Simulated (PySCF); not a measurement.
**Cf⁷⁷⁺ (californium, charge +77) across methods**

[Ar] 3d3, high-spin 4F determinant. Calculation: PySCF 2.14, in an uncontracted even-tempered set (16 s from 27 bohr⁻², ratio 2.5; 13 p from 35 bohr⁻², ratio 2.5; 7 d from 35 bohr⁻², ratio 2.5; 4 f from 120 bohr⁻², ratio 2.7; 3 g from 190 bohr⁻², ratio 2.7); scalar relativity by spin-free X2C-1e.

| method | E (hartree) | mean ε 3p α (eV) | mean ε 3p β (eV) | mean ε 3d α (eV) | Σ⟨r²⟩ (bohr²) | ⟨S²⟩ |
| --- | --- | --- | --- | --- | --- | --- |
| UHF | -25890.64368 | -11189.5 | -11133.0 | -10201.0 | 0.2303 | 3.750 |
| LDA | -25876.60 | -11069.3 | -11043.6 | -10095.3 | 0.2304 | 3.750 |
| revPBE | -25897.39 | -11072.7 | -11047.3 | -10098.9 | 0.2303 | 3.750 |
| BLYP | -25897.89 | -11072.8 | -11047.1 | -10099.4 | 0.2303 | 3.750 |
| r2SCAN | -25895.24 | -11086.2 | -11055.6 | -10109.5 | 0.2303 | 3.750 |
| PBE0 | -25895.00 | -11102.3 | -11069.2 | -10124.7 | 0.2303 | 3.750 |

**Question.** Estimate the same row for PBE.

**Answer.** E (hartree) = -25896.11; mean ε 3p α (eV) = -11072.6; mean ε 3p β (eV) = -11047.1; mean ε 3d α (eV) = -10098.7; Σ⟨r²⟩ (bohr²) = 0.2303; ⟨S²⟩ = 3.750.

Spin-orbit coupling is strong in this species (close to jj coupling), so the high-spin LS determinant is a model state, not a physical level.
